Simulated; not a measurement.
`CB(C)[SiH2]N` + `O[SiH3]` → `N[SiH2]O[SiH3]` + `CBC`  (cleavage of the Si–B bond)

Gas-phase electronic energies from the program, PBE0-D4/def2-TZVP geometries. CCSD(T)/CBS is the MP2 limit (def2-TZVPP, def2-QZVPP) plus CCSD(T) − MP2 in def2-TZVPP, frozen cores. One conformer a species, not always the lowest.

`CB(C)[SiH2]N`:

Cartesian coordinates in Å:
```
C -1.533 -0.607 0.527
B 0.005 -0.336 0.505
C 0.911 -0.868 1.663
Si 0.877 0.680 -1.020
N -0.120 1.454 -2.209
H -1.945 -0.821 1.518
H -1.664 -1.529 -0.064
H -2.142 0.150 0.027
H 1.964 -1.018 1.414
H 0.890 -0.071 2.424
H 0.521 -1.763 2.158
H 1.748 1.755 -0.454
H 1.772 -0.283 -1.737
H -0.759 0.904 -2.759
H -0.526 2.351 -1.994
```

`O[SiH3]`:

```xyz
6

O     0.308    0.019    1.244
Si   -0.001   -0.150   -0.366
H    -0.051    0.786    1.690
H    -1.462   -0.244   -0.638
H     0.669   -1.404   -0.779
H     0.537    0.994   -1.152
```

`N[SiH2]O[SiH3]`:

Z-matrix (Å, degrees):
```
Si
O 1 1.640
N 1 1.701 2 114.3
H 1 1.483 2 107.7 3 119.4
H 1 1.484 2 107.7 3 -119.4
Si 2 1.630 1 148.8 3 178.7
H 3 1.007 1 121.3 2 -75.2
H 3 1.007 1 121.3 2 75.3
H 6 1.484 2 108.5 1 -179.2
H 6 1.487 2 110.5 1 61.0
H 6 1.487 2 110.5 1 -59.4
```

`CBC`:

```xyz
10

C    -1.097   -0.636   -0.549
B     0.351   -0.070   -0.445
C     0.893    0.677    0.810
H    -1.001   -1.721   -0.381
H    -1.535   -0.541   -1.545
H    -1.796   -0.261    0.202
H     1.089   -0.217   -1.385
H     1.944    0.470    1.026
H     0.295    0.553    1.716
H     0.858    1.748    0.551
```

```tsv
species	CCSD(T)/CBS(def2) energy (Eh)
`CB(C)[SiH2]N`	-450.72438
`O[SiH3]`	-366.69042
`N[SiH2]O[SiH3]`	-712.36147
`CBC`	-105.11307
```

Question: Work out ΔE.

Answer: ΔE = (-712.36147) + (-105.11307) − (-450.72438) − (-366.69042) = -0.05974 Eh = -37.5 kcal/mol.

Largest T1 diagnostic among the species: 0.011.

From PBE to PBE0 (25 % exact exchange), in def2-TZVPP and without D4, ΔE moves by −2.2 kcal/mol. At CCSD(T), def2-SVP lies +1.7 kcal/mol from the extrapolated value and def2-TZVPP +0.2 kcal/mol.

Wall times of runs on species here (6 to 15 atoms): CCSD(T)/def2-SVP single point (4 runs), 0.4 to 7.5 s each; PBE0-D4/def2-TZVPP single point (4 runs), 1 to 3.8 s each; MP2/def2-QZVPP single point (4 runs), 4.3 to 26 s each; PBE0-D4/def2-TZVP relaxation (4 runs), 6 to 60 s each; CCSD(T)/def2-TZVPP single point (4 runs), 5.5 s to 7.3 min each; PBE0-D4/def2-TZVP vibrational analysis (4 runs), 22 s to 3.1 min each. They ran on 2 to 4 threads (processor not recorded). The program was a development build.
